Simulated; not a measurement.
Spin states of GeI2, started from a rough parent molecule geometry. Each multiplicity (1, 3, 5) was relaxed separately from this start (or a copy with other small noise):

```xyz
3

Ge    -0.0194     0.0261     1.0653
I      1.0332    -1.7508    -0.5306
I     -1.0138     1.7247    -0.5347
```

Charge 0. Energies are electronic, without zero-point terms. Only these multiplicities were tried. The multiplicity alone is fixed; the spatial state is the one that the search reached.

### Question
What spin state does r2SCAN/def2-TZVP with def2 ECPs (unrestricted) prefer here?

### Answer
Singlet < triplet < quintet. The singlet lies lowest; the triplet follows 42.5 kcal/mol above it.

| state | ΔE (kcal/mol) | <S²> | point group | bonding | Hessian |
|---|---|---|---|---|---|
| singlet | 0.0 | 0.00 | C2v | same bonds, bent, 103° | minimum |
| triplet | 42.5 | 2.01 | C2v | same bonds, bent, 122° | minimum |
| quintet | 114.9 | 6.01 | D∞h | same bonds, linear | minimum |

- singlet: distances Ge1–I2 2.558 Å, Ge1–I3 2.558 Å; angles at Ge1 103°.
- triplet: distances Ge1–I2 2.523 Å, Ge1–I3 2.523 Å; angles at Ge1 122°.
- quintet: distances Ge1–I2 2.714 Å, Ge1–I3 2.714 Å; angles at Ge1 180°.

Spin–orbit coupling is left out, which matters for heavy atoms.
